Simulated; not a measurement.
Values are calculated unless marked as measured or tabulated.
Rf, 104 electrons, occupied as [Rn] 5f14 6d2 7s2.

Code: a radial shooting solver on a logarithmic mesh with Libxc functionals. Model: Dirac Kohn-Sham, LDA (Slater exchange, Perdew-Wang correlation), spin-unpolarised, spherical densities, point nucleus; open shells fill j = l - 1/2 first.

Energy parts (hartree):
part                        energy
total                  -38760.1090
kinetic                 51991.9823
electron-nucleus      -104321.9932
Hartree                 14157.7729
exchange-correlation     -587.8710

Orbitals (lengths in bohr, moments of r in powers of bohr; <r^-3> diverges for s and p1/2):
| orbital | occ. | eigenvalue (hartree) | <r^-3> | <1/r> |
|---|---|---|---|---|
| 1s1/2 | 2 | -5794.282 | - | 158.2 |
| 2s1/2 | 2 | -1136.754 | - | 41.20 |
| 2p1/2 | 2 | -1099.494 | - | 40.96 |
| 2p3/2 | 4 | -834.7953 | 55660 | 26.30 |
| 3s1/2 | 2 | -297.6304 | - | 14.66 |
| 3p1/2 | 2 | -280.8786 | - | 14.51 |
| 3p3/2 | 4 | -217.9501 | 14590 | 10.60 |
| 3d3/2 | 4 | -193.1043 | 2630 | 10.51 |
| 3d5/2 | 6 | -181.4445 | 1863 | 9.846 |
| 4s1/2 | 2 | -81.03893 | - | 6.265 |
| 4p1/2 | 2 | -73.27338 | - | 6.136 |
| 4p3/2 | 4 | -55.88191 | 4114 | 4.798 |
| 4d3/2 | 4 | -44.09299 | 715.1 | 4.630 |
| 4d5/2 | 6 | -41.09381 | 490.1 | 4.394 |
| 4f5/2 | 6 | -25.54786 | 129.6 | 4.167 |
| 4f7/2 | 8 | -24.69542 | 119.0 | 4.079 |
| 5s1/2 | 2 | -19.19588 | - | 2.866 |
| 5p1/2 | 2 | -15.92480 | - | 2.745 |
| 5p3/2 | 4 | -11.23435 | 1100 | 2.225 |
| 5d3/2 | 4 | -6.57113 | 166.6 | 2.009 |
| 5d5/2 | 6 | -5.88894 | 111.5 | 1.910 |
| 5f5/2 | 6 | -0.67013 | 17.53 | 1.426 |
| 5f7/2 | 8 | -0.56041 | 15.55 | 1.381 |
| 6s1/2 | 2 | -2.81793 | - | 1.196 |
| 6p1/2 | 2 | -1.80725 | - | 1.068 |
| 6p3/2 | 4 | -1.05407 | 160.5 | 0.8384 |
| 6d3/2 | 2 | -0.09534 | 8.456 | 0.4927 |
| 6d5/2 | 0 | -0.06397 | 4.711 | 0.4397 |
| 7s1/2 | 2 | -0.21460 | - | 0.3839 |

The highest occupied level is 6d3/2 at -2.594 eV. For comparison, the ionisation energy in NIST's Atomic Spectra Database is 6.02 eV (theoretical). In exact Kohn-Sham theory the highest level is minus the ionisation energy, but local and semilocal functionals leave it too shallow, through self-interaction and a potential that decays too fast; potentials with the right tail come closer. The density falls to 0.001 e/bohr^3 at r = 4.94 bohr. Summed over all electrons, <r^2> = 86.74 bohr^2, which gives a Langevin (diamagnetic) susceptibility term of -68.7 x 10^-6 cm^3/mol.

Beside tabulated values, note that spin-unpolarised runs miss the spin-polarisation part of the exchange energy of open shells.

Timing: the run behind this needed 0.28 s on one thread (processor not recorded).
